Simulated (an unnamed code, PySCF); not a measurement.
Complex: HBr (SMILES Br) (first 2 atoms) with H4OSi (SMILES O[SiH3]); geometry from B3LYP-D3(BJ)/def2-TZVP.
(charge 0, multiplicity 1):
| atom | x (Å) | y (Å) | z (Å) |
|---|---|---|---|
| Br | -0.6094 | -1.1556 | -0.0208 |
| H | -0.1549 | -0.4227 | 1.1354 |
| O | 0.4142 | 0.4928 | 2.6908 |
| Si | -0.0908 | 0.1268 | 4.2355 |
| H | 1.0989 | 1.1549 | 2.5641 |
| H | 1.0380 | -0.3805 | 5.0490 |
| H | -1.1204 | -0.9128 | 4.0636 |
| H | -0.6578 | 1.3243 | 4.8970 |

Counterpoise-corrected where a basis set is named; no monomer relaxation. Rows marked so take none.

Cores are frozen in the correlated methods. Filled d and f shells under p-block atoms count as core. CBS: X⁻³ extrapolation of the correlation energy, Hartree–Fock from the larger set. Rows in LANL2DZ carry no dispersion term and start afresh at each structure. LANL2DZ brings its own core potentials from Na on.

The values were computed with the unnamed code (Gaussian basis) for Hartree–Fock, density functionals and correlated methods; PySCF for LANL2DZ rows.

Task: Give the interaction energy at the level MP2/CBS(def2-TZVPPD, def2-QZVPPD) + ΔCCSD(T)/def2-TZVPPD.

Result: -192 meV

Task: What is the computed interaction energy (CCSD(T)/def2-TZVPPD)?

Result: -166 meV

Task: Predict the interaction energy from B3LYP/LANL2DZ (no counterpoise).

Result: -331 meV

The unnamed code is a program for electronic structure.
